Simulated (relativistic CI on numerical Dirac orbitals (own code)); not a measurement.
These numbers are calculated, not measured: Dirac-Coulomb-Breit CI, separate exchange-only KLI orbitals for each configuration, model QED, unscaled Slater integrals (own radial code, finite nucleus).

The strongest absorption lines from the ground level of an ion, among the configurations computed and to levels below about 793 eV (vacuum wavelength in Å, gf): 18.961 (0.048), 19.213 (0.0027), 19.321 (0.00024), 19.403 (0.71), 19.436 (0.0027), 19.595 (0.012), 19.673 (0.057), 19.951 (0.00036).

Which ion is it?
A. Sg XLVII
B. Fm XLIII
C. Bk XXXVIII
D. Fm XLI

D. Fm XLI has 60 electrons and the ground level 4d10.4f14 1S_0; the strongest line goes to 4d10.4f13.5d 1P°_1. The pattern of lines fixes the number of electrons, and along that sequence the line energies rise steadily with the charge (about as its square where n changes within one kind of shell, about linearly where n is kept but much faster in heavy ions where fine structure, which grows about as Z⁴, sets the gap, and irregularly where shells cross), which fixes Z. Configurations outside the model, such as inner-shell arrays, can give stronger lines. At this charge energies of transitions that change n are usually good to better than 1 %, and those within a shell (Δn = 0) to a few per cent.

LS names give the leading component of a level, which can be under half, so a name can repeat, a term be missing and a line seem to break the LS rules.

The run behind this took 2.1 s of wall time on one thread (processor not recorded).
